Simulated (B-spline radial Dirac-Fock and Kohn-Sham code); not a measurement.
## Photoemission from Fm²⁺ at 5390 eV, detector at θ = 90°, φ = 0°

System: Fm²⁺ in the configuration [Rn] 5f12. Calculated with a radial B-spline solver, using Dirac-Hartree-Slater photoionisation with a Latter tail; cross sections with all multipoles, angular parameters from the dipole term and its interference with E2. Thresholds are orbital energies of the model. For linearly polarised light dσ/dΩ = σ/(4π) [1 + β P₂(cos θ) + (δ + γ cos²θ) sin θ cos φ], with θ from the polarisation vector and φ the angle between the beam and the projection of the electron momentum on the plane normal to the polarisation. The dipole factor is 1 + βP₂ and the non-dipole term is the rest of the bracket. Open shells are filled statistically over j.

Input file task.json (cfg lists n, l and occupation; rrms is the nuclear radius in fm):

```json
{"items": [{
  "Z": 100,
  "q": 2,
  "cfg": [[1, 0, 2], [2, 0, 2], [2, 1, 6], [3, 0, 2], [3, 1, 6], [3, 2, 10], [4, 0, 2], [4, 1, 6], [4, 2, 10], [4, 3, 14], [5, 0, 2], [5, 1, 6], [5, 2, 10], [5, 3, 12], [6, 0, 2], [6, 1, 6]],
  "A": 257,
  "rrms": 5.8852,
  "do": "xps",
  "hv": [51.6, 51.7, 59.1, 60, 61.8, 80.6, 150, 230.0, 246.0, 300, 376.0, 541.0, 600, 770.0, 1000, 2130.0, 2440.0, 3170.0, 3900.0, 4000, 4570.0, 4770.0, 5130.0, 5390.0, 5414.7, 5850.0, 5950.0, 8790.0, 9060.0, 12000]
}]}
```

Run with: `python xray2_run.py task.json out`

```tsv
subshell	threshold (eV)	σ (kb)	β	γ	δ	dipole factor	non-dipole term	dσ/dΩ (kb/sr)
3d3/2	4776.0	99.0	0.57	-0.34	-0.055	0.716	-0.055	5.21
3d5/2	4507.3	132	0.89	-0.39	-0.028	0.557	-0.028	5.56
4s	1941.7	5.03	1.61	0.74	-0.005	0.195	-0.005	0.0762
4p1/2	1755.1	6.44	1.62	0.26	-0.017	0.191	-0.017	0.0894
4p3/2	1374.9	16.6	1.58	-0.01	0.001	0.212	+0.001	0.281
4d3/2	1077.1	17.9	1.36	0.09	0.054	0.321	+0.054	0.533
4d5/2	1009.2	23.9	1.37	0.20	0.046	0.313	+0.046	0.683
4f5/2	615.3	8.74	1.05	0.84	0.191	0.473	+0.191	0.461
4f7/2	596.3	10.6	1.02	0.88	0.193	0.490	+0.193	0.578
5s	461.6	1.57	1.65	0.49	-0.007	0.174	-0.007	0.0210
5p1/2	383.6	1.88	1.71	0.10	-0.018	0.147	-0.018	0.0193
5p3/2	284.4	4.38	1.66	-0.05	0.004	0.172	+0.004	0.0612
5d3/2	169.1	3.77	1.43	0.19	0.054	0.283	+0.054	0.101
5d5/2	154.3	4.95	1.41	0.30	0.045	0.297	+0.045	0.135
5f5/2	27.36	0.899	1.06	0.88	0.182	0.469	+0.182	0.0466
5f7/2	25.19	1.06	1.02	0.91	0.184	0.490	+0.184	0.0568
6s	80.15	0.326	1.66	0.44	-0.007	0.170	-0.007	0.00422
6p1/2	56.53	0.326	1.72	0.07	-0.018	0.139	-0.018	0.00315
6p3/2	40.88	0.640	1.67	-0.05	0.004	0.164	+0.004	0.00859
```
